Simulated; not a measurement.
The curium ion Cm30+, configuration [Kr] 4d10 4f14 5s2 5p4. Calculated with a radial shooting solver on a logarithmic mesh with Libxc functionals: non-relativistic Kohn-Sham, TPSS, spin-polarised, spherical densities, point nucleus; open shells are filled with parallel spins first (spin-orbit coupling, left out, can overturn this in heavy ions); meta-GGA in the generalised Kohn-Sham scheme; relativity is left out, which matters for an element this heavy.

Radial electron density D(r) = 4 pi r^2 rho(r):

r (bohr)   D(r) (e/bohr)    spin D(r)
0.0005213          1.977  -0.00000308
0.0005925          2.520  -0.00000358
0.0006788          3.253  -0.00000400
0.0007715          4.128  -0.00000409
0.0008839          5.302  -0.00000346
0.001005           6.693  -0.00000151
0.001142           8.420   0.00000284
0.001308           10.71    0.0000122
0.001487           13.36    0.0000288
0.001703           16.83    0.0000605
0.001936           20.79     0.000113
0.0022             25.52     0.000201
0.002521           31.51     0.000361
0.002865           38.10     0.000610
0.003283           46.18      0.00105
0.003731           54.76      0.00172
0.00424            64.19      0.00278
0.004858           74.92      0.00457
0.005521           85.35      0.00723
0.006326           96.28       0.0116
0.00719            105.8       0.0179
0.008171           114.0       0.0272
0.009362           120.5       0.0417
0.01064            124.0       0.0613
0.01219            124.9       0.0902
0.01385            123.2        0.127
0.01575            120.2        0.174
0.01804            117.0        0.235
0.0205             116.1        0.300
0.02349            119.3        0.370
0.0267             127.3        0.426
0.03035            139.9        0.458
0.03477            155.8        0.446
0.03951            169.5        0.381
0.04491            178.0        0.266
0.05145            178.4        0.119
0.05848            171.2       0.0144
0.067              160.2       0.0133
0.07614            153.3        0.165
0.08654            154.4        0.445
0.09915            163.9        0.758
0.1127             173.7        0.884
0.1291             174.6        0.700
0.1467             161.5        0.303
0.1668             139.8     -0.00844
0.1911             120.3        0.140
0.2172             115.3        0.794
0.2488             122.6         1.57
0.2828             128.9         1.71
0.3214             122.2         1.06
0.3682             98.56        0.144
0.4185             69.69        0.111
0.4794             44.25         1.47
0.5449             29.87         3.41
0.6193             21.96         4.67
0.7096             15.55         4.42
0.8064             9.617         3.08
0.9239             4.438         1.50
1.05               1.604        0.557
1.193             0.4230        0.150
1.367            0.06950       0.0251
1.554           0.008422      0.00310
1.78           0.0005489     0.000205

D(r) has 4 maxima, at r = 0.0118, 0.0483, 0.122, 0.285 bohr, and minima at 0.0200, 0.0799, 0.212 bohr, inside which lie 1.91, 11.38, 31.15 electrons.

Run time: the run behind this needed 0.19 s (wall time) on one thread (processor not recorded).
